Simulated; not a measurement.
A made-up structure of C2HBO, singlet:

```
5
angstrom
B -0.7200 1.0258 -0.3983
C 1.3500 -1.9234 0.7466
C 0.7172 -1.0219 0.3968
O 0.0141 -0.0203 0.0082
H -1.3613 1.9397 -0.7534
```

It is relaxed with PBE-D4/def2-SVP and then PBE0-D4/def2-TZVP. Atoms count as bonded within 1.22 times the sum of their covalent radii (H–H: 0.88 Å). The end point is not checked to be a true minimum.

Q: Does its bonding change? (Judge from chemistry; the calculation decides.)

A: By the calculation: No: no bond forms or breaks.

Where it ends: The first stage lowers the energy by 1.02 eV in 4 steps. It ends as C₂HBO ([BH][O][C][C]):
```xyz
5
angstrom
B -0.6937 0.9884 -0.3838
C 1.3688 -1.9503 0.7572
C 0.6852 -0.9763 0.3791
O -0.0271 0.0385 -0.0149
H -1.3333 1.8997 -0.7377
```

Labels in which every atom is bracketed show which atoms are joined, not bond orders.

For scale, one of the runs: PBE0-D4/def2-TZVP relaxation, 130 basis functions, launched by `dft run in.yaml --threads 2 --pin off --events-out ev --progress --plain --max-ram 4352MiB`. The run took about 8.5 s on 2 CPU threads of an Intel Xeon Platinum 8223CL (shared host).
